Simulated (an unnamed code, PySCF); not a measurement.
C3H12BNSi, singlet, at a GFN2-xTB geometry, with bond 9-1 at 1.8 times its length. Base run: CASSCF(2,4)/STO-3G run with PySCF.

The PySCF input:
```python
from pyscf import gto, scf, mcscf
import numpy

mol = gto.Mole()
mol.atom = '''
    Si   -1.447294   -0.156358   -1.142993
    N    -0.416949    0.036647    0.257566
    C    -1.051988    0.191544    1.559356
    B     0.992813    0.039517    0.190089
    C     1.719897   -0.104355   -1.213643
    C     1.860335    0.167408    1.516007
    H    -1.394151    1.050552   -1.976223
    H    -2.809162   -0.343668   -0.635309
    H    -0.712909   -2.286892   -2.507992
    H    -0.712217    1.109058    2.042655
    H    -2.134570    0.237957    1.463426
    H    -0.801668   -0.647293    2.212468
    H     2.736535    0.282960   -1.197251
    H     1.189621    0.393909   -2.022117
    H     1.790985   -1.156361   -1.489109
    H     1.583084   -0.579312    2.259234
    H     1.711429    1.137528    1.990440
    H     2.926649    0.061974    1.331287
'''
mol.basis = 'sto-3g'
mol.charge = 0
mol.spin = 0
mol.verbose = 4
mol.build()

mf = scf.RHF(mol)
mf.kernel()
mc = mcscf.CASSCF(mf, 4, 2)
mc.fix_spin_(ss=0.0)
mc.kernel()
occ = numpy.linalg.eigvalsh(mc.fcisolver.make_rdm1(mc.ci, mc.ncas, mc.nelecas))[::-1]
ss = mc.fcisolver.spin_square(mc.ci, mc.ncas, mc.nelecas)[0]
print('natural occupations', occ.round(4), ' <S^2>', round(ss, 4))
```

Programs used: unnamed code, PySCF; a row that names a program was run with it.

Variants of this job, named by their change:

```
change                                            ΔE vs base (kcal/mol)                           natural occupations  <S^2> of the state
------------------------------------------------  ---------------------  --------------------------------------------  ------------------
base                                                              0.000                           1.57 0.43 0.00 0.00                0.00
fix_spin_ = off                                                   0.000                           1.57 0.43 0.00 0.00                0.00
code = unnamed                                                     0.020                                             -                   -
state_average = 2 states                                           2.85                                             -                   -
correction = SC-NEVPT2                                       (withheld)                           1.57 0.43 0.00 0.00                0.00
orbitals = fixed (CASCI); correction = SC-NEVPT2             (withheld)                                    (withheld)                0.00
start = MP2 natural orbitals                                      0.000                           1.57 0.43 0.00 0.00                0.00
solver = newton                                                   0.000                           1.57 0.43 0.00 0.00                0.00
active space = 6 electrons, 7 orbitals                       (withheld)                                    (withheld)                0.00
active space = 2 electrons, 3 orbitals                            0.013                                1.57 0.43 0.00                0.00
active space = 8 electrons, 9 orbitals                           -36.53  1.98 1.98 1.97 1.57 0.43 0.03 0.02 0.02 0.00                0.00
```

Fill in the missing entries.


- correction = SC-NEVPT2, ΔE vs base (kcal/mol): -175.6
- orbitals = fixed (CASCI); correction = SC-NEVPT2, ΔE vs base (kcal/mol): -174.7
- orbitals = fixed (CASCI); correction = SC-NEVPT2, natural occupations: 1.61 0.39 0.00 0.00
- active space = 6 electrons, 7 orbitals, ΔE vs base (kcal/mol): -22.11
- active space = 6 electrons, 7 orbitals, natural occupations: 1.98 1.97 1.57 0.43 0.03 0.02 0.00

Active orbitals are taken around the Fermi level unless the row says otherwise; CASSCF can end in different local minima, and two programs can end on different orbitals. State-averaged rows give the lowest state.
